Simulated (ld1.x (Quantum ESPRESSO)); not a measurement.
## Before and after: TM potential for radon

- Element: Rn (Z = 86)
- Generator: ld1.x (Quantum ESPRESSO) 7.5
- Type: norm-conserving Troullier–Martins (Kleinman–Bylander form)
- Functional: PBE
- Relativity: scalar-relativistic
- Frozen core: [Xe] 4f14 5d10
- Valence charge: 8
- Reference configuration: 6s2 6p5.5 (charge +0.5)
- Partial waves: 6p (bound): rc 1.80 bohr; 6s (bound): rc 1.50 bohr
- Local potential: the s channel
- Core correction: Bessel-smoothed model core inside 1.15 bohr

All-electron outer shells of the reference configuration (PBE, scalar-relativistic, ld1.x):

```
shell  level (eV)  outermost node (bohr)  outermost maximum (bohr)
   5d      -50.80                   0.48                      0.94
   6s      -26.21                   0.90                      1.64
   6p      -11.72                   1.04                      2.06
```

Change: fully relativistic.

Cutoffs: the cutoffs (Ry, on a coarse ladder) from which the occupation-weighted sum of valence levels, in a spherical-Bessel basis at the reference potential, stays within 10 and 1 mRy of its value at 400 Ry; they do not see the model core or the augmentation charge, which bear on the density cutoff. Errors are all-electron minus pseudo energies relative to the spin-unpolarised reference configuration.

Q: How do hardness, ghosts and transferability respond?

A: The potential gets neither clearly harder nor softer (60 Ry and 120 Ry → 60 Ry and 120 Ry); both files keep a bound ghost (d); of the 6 tests that both files solve, the error grows in 0 and shrinks in 6 by more than 15 % and 0.3 meV (median size 27.0 → 16.7 meV).

```tsv
quantity	base	changed
cutoff, loose	60 Ry	60 Ry
cutoff, tight	120 Ry	120 Ry
loose cutoff by channel (10 mRy a level)	p 15 Ry, s 40 Ry	p 25 Ry, s 40 Ry
bound ghosts	d	d
error for 6s2 6p6, meV [ΔE -4.85 → -4.97 eV]	+2.4	0.0
error for 6s2 6p5, meV [ΔE 6.90 → 7.03 eV]	-3.9	-0.5
error for 6s2 6p4, meV [ΔE 27.29 → 27.68 eV]	-22	-9.0
error for 6s2 6p2, meV [ΔE 96.58 → 97.62 eV]	-181	-142
error for 6s2 6p3, meV [ΔE 56.99 → 57.69 eV]	-70	-45
error for 6s1 6p6, meV [ΔE 21.88 → 21.57 eV]	-32	-25
s: phases at 1.94 bohr within 0.05 rad from the reference energy up to (Ry; the scan ends near 5)	2.3	2.3
```

 A true bound ghost makes a file unfit for plane-wave use even where its test errors are small: the radial tests pick states by their node count and pass the ghost by.

Of two timed runs behind this, the shorter needed 4.6 s of wall time and the longer 5.8 s, on one thread (processor not recorded).
